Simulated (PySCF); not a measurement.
Species: C₂H₁₀GeO₂Si.
Bonds: C1–O2, O2–Si3, Si3–C4, C4–O5, O5–Ge6. Hydrogens: H7, H8, H9 on C1; H10, H11 on Si3; H12, H13 on C4; H14, H15, H16 on Ge6.

A GFN2-xTB structure was refined with PBE0-D3(BJ)/def2-SVP geometry optimisation, gas phase (PySCF). Its GFN2-xTB values:

| coordinate | GFN2-xTB |
| --- | --- |
| C1–O2 | 1.395 Å |
| C1–H7 | 1.091 Å |
| O2–Si3 | 1.620 Å |
| Si3–C4 | 1.911 Å |
| Si3–H10 | 1.457 Å |
| Si3–H11 | 1.473 Å |
| C4–O5 | 1.422 Å |
| C4–H12 | 1.099 Å |
| O5–Ge6 | 1.734 Å |
| Ge6–H14 | 1.489 Å |
| Ge6–H15 | 1.503 Å |
| C1–O2–Si3 | 131.4° |
| O2–Si3–C4 | 110.9° |
| Si3–C4–O5 | 116.2° |
| C4–O5–Ge6 | 129.1° |

Problem. How do these coordinates change at the PBE0-D3(BJ)/def2-SVP level?

Solution. 
```
coordinate  PBE0-D3(BJ)/def2-SVP (Å or °)  change
    O5–Ge6                          1.785  +0.051
    O2–Si3                          1.668  +0.048
   Ge6–H14                          1.532  +0.043
   Ge6–H15                          1.543  +0.040
   Si3–H10                          1.486  +0.029
   Si3–H11                          1.500  +0.027
    Si3–C4                          1.895  -0.016
     C1–H7                          1.101  +0.010
    C4–H12                          1.109  +0.010
     C4–O5                          1.417  -0.005
     C1–O2                          1.398  +0.003
 Si3–C4–O5                          105.8   -10.4
 C4–O5–Ge6                          120.2    -8.9
 C1–O2–Si3                          124.3    -7.1
 O2–Si3–C4                          113.3    +2.4
```

The energy falls by 34.4 kJ/mol over 18 energy and gradient evaluations, the largest force component goes from 0.0275 to 3.0e-04 Eh/bohr, and the atoms move by 0.997 Å rms after alignment. The bond that changes most is O5–Ge6 (ends: oxygen bonded to C and Ge; germanium bonded to O and 3 H), which lengthens by 0.051 Å. Bonds longer at the end by more than 0.005 Å: 12 of 15; shorter: 2. Among the dihedrals that turn most is H12–C4–O5–Ge6, from -95° to -11°. Rotational constants go from 6400, 631.1, 598.1 to 5220, 597.1, 572.8 MHz.

The run used 156 basis functions and 124 SCF cycles in all.

Whether it is a minimum is left open (no frequencies). The numbers are those of one conformer.

The PBE0-D3(BJ)/def2-SVP geometry optimisation behind this (16 atoms in its input) took 4.4 min on one thread of Arm Neoverse N1, with a peak memory of 0.72 GiB. The host was shared, so the time is rough.
